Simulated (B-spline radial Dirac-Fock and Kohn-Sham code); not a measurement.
**Cm: photoemission with 2000 eV photons**

System: atomic curium, configuration [Rn] 5f7 6d1 7s2.

Input file task.json (cfg lists n, l and occupation; rrms is the nuclear radius in fm):

```json
{"items": [{
  "Z": 96,
  "q": 0,
  "cfg": [[1, 0, 2], [2, 0, 2], [2, 1, 6], [3, 0, 2], [3, 1, 6], [3, 2, 10], [4, 0, 2], [4, 1, 6], [4, 2, 10], [4, 3, 14], [5, 0, 2], [5, 1, 6], [5, 2, 10], [5, 3, 7], [6, 0, 2], [6, 1, 6], [6, 2, 1], [7, 0, 2]],
  "A": 247,
  "rrms": 5.8153,
  "do": ["binding", "quiet", "photo", "scan"],
  "hv": [21.22, 40.81, 60, 80, 100, 150, 200, 300, 400, 600, 800, 1000, 1253.6, 1486.9, 2000, 2984.4, 4000, 5414.7, 6000, 8047.8, 9251.7, 12000, 15000, 17479.3, 22162.9, 30000, 40000, 59318.2, 80000, 100000, 150000, 200000]
}]}
```

Run with: `python xray_run.py task.json out`

Model: independent-particle photoionisation in a Dirac-Hartree-Slater potential with a Latter tail, all multipoles, thresholds from Dirac-Fock ΔSCF. Program: an atomic code on a B-spline grid. The asymmetry parameter β is from the dipole term alone. Kinetic energies are from the vacuum level. Open shells are spread statistically over j, without multiplet splitting.

The last column is dσ/dΩ = σ/(4π) · [1 + β P₂(cos θ)] at θ = 90° from the polarisation vector of linearly polarised light.

```
  subshell  electrons  binding (eV)  kinetic (eV)  σ (kb)     β  dσ/dΩ (kb/sr)
   N1 (4s)          2        1700.2         299.8    19.4  1.38          0.477
N2 (4p1/2)          2        1517.6         482.4    17.9  0.74          0.896
N3 (4p3/2)          4        1222.1         777.9    79.7  0.98           3.24
N4 (4d3/2)          4         933.0        1067.0     113  0.81           5.35
N5 (4d5/2)          6         879.5        1120.5     168  1.09           6.06
N6 (4f5/2)          6         497.0        1503.0     163  0.99           6.54
N7 (4f7/2)          8         483.0        1517.0       ?     ?              ?
   O1 (5s)          2         398.2        1601.8    7.04  1.57          0.120
O2 (5p1/2)          2         323.1        1676.9    6.70  1.45          0.147
O3 (5p3/2)          4         250.7        1749.3    22.1  1.37          0.556
O4 (5d3/2)          4         138.0        1862.0    23.7  1.16          0.789
O5 (5d5/2)          6         127.1        1872.9    34.0  1.35          0.876
O6 (5f5/2)          3         10.49        1989.5    7.74  1.11          0.274
O7 (5f7/2)          4          9.10        1990.9    9.56  1.11          0.338
   P1 (6s)          2         63.86        1936.1    1.57  1.60         0.0247
P2 (6p1/2)          2         39.50        1960.5    1.28  1.52         0.0242
P3 (6p3/2)          4         27.24        1972.8    3.55  1.42         0.0817
P4 (6d3/2)        0.4          4.52        1995.5   0.165  1.21        0.00518
P5 (6d5/2)        0.6          4.23        1995.8   0.216  1.40        0.00518
   Q1 (7s)          2          5.59        1994.4   0.167  1.59        0.00272
```

Question: What are σ and β for N7 (4f7/2)?

Answer: σ = 206 kb, the largest of all subshells and 23 % of the total, and β = 1.00, which gives dσ/dΩ = 8.17 kb/sr.

Values without a named source are computed, but for edge energies of neutral atoms, which are taken from tables.
